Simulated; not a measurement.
Reactions of BCl₂H₃OSi, SMILES `[SiH3]OB(Cl)Cl`.

Calculated with an electronic-structure code (gas phase, PBE0-D4/def2-TZVP geometries, no zero-point term in ΔE). CBS: MP2 limit from def2 TZ/QZ plus the TZ coupled-cluster correction, frozen cores. This one scheme is used for every species. Functionals use def2-TZVPP. No spin–orbit coupling; open shells (•) take unrestricted orbitals. Elements past krypton have def2 core potentials. For Br, In, Se outer-core shells are correlated without core-valence functions, which leaves a few kJ/mol of doubt a bond. Scalar relativity is left out up to krypton. One conformer a species, not always the lowest.

```
                                                                          reaction  r2SCAN-D4 (kcal/mol)  PBE0-D4 (kcal/mol)  CCSD(T)/CBS(def2) (kcal/mol)
         `[SiH3]OB(Cl)Cl` + `C[CH2][InH][OH]` → `[OH][InH][B](Cl)Cl` + `CCO[SiH3]`                  45.1                43.9                          45.7
                                      `[SiH3]OB(Cl)Cl` → `[O]B(Cl)Cl`• + `[SiH3]`•                 115.1               117.8                         127.0
                                `[SiH3]OB(Cl)Cl` + CH₃OH → `COB(Cl)Cl` + `O[SiH3]`                  -1.1                -0.7                          -0.6
                                    `[SiH3]OB(Cl)Cl` + H–F → `FB(Cl)O[SiH3]` + HCl                 -13.7               -12.2                         -12.2
                                    `[SiH3]OB(Cl)Cl` + H₂O → `OB(Cl)O[SiH3]` + HCl                 -11.8               -11.0                         -11.0
                                   `[SiH3]OB(Cl)Cl` + HBr → `[SiH3]OB(Cl)Br` + HCl                   2.5                 2.2                           1.3
             `[SiH3]OB(Cl)Cl` + `N[SiH2][SeH]` → `[SiH3]N[SiH2][SeH]` + `OB(Cl)Cl`                   8.1                 7.0                           8.1
`[SiH3]OB(Cl)Cl` + `F[CH]([AlH2])[SiH3]` → `F[CH]([SiH3])[AlH][SiH3]` + `OB(Cl)Cl`                  16.9                14.2                          19.0
                 `[SiH3]OB(Cl)Cl` + `OCC(F)(F)F` → `FC(F)(F)COB(Cl)Cl` + `O[SiH3]`                   2.5                 2.6                           2.6
                           `[SiH3]OB(Cl)Cl` + `N=C=O` → `O=C=NB(Cl)Cl` + `O[SiH3]`                   8.6                 8.1                           9.3
```

Largest T1 diagnostic: 0.019, for `[O]B(Cl)Cl`•.

Wall times of runs on species here (2 to 13 atoms): PBE0-D4/def2-TZVPP single point (25 runs), 0.15 to 12 s each on 2 to 4 threads, plus one NVIDIA H100 GPU for one of the runs; r2SCAN-D4/def2-TZVPP single point (25 runs), 0.45 to 11 s each on 2 to 4 threads, plus one NVIDIA H100 GPU for one of the runs; CCSD(T)/def2-TZVPP single point (25 runs), 0.25 s to 3.7 min each on 2 to 4 threads, plus one NVIDIA H100 GPU for 3 of the runs; PBE0-D4/def2-TZVP vibrational analysis (23 runs), 0.8 s to 3.7 min each on 2 to 4 threads, plus one NVIDIA H100 GPU for one of the runs. They ran on various AMD EPYC, Arm Neoverse and Intel Xeon processors (where recorded). Some hosts and some GPUs were shared, so the times are rough. The program was a development build.
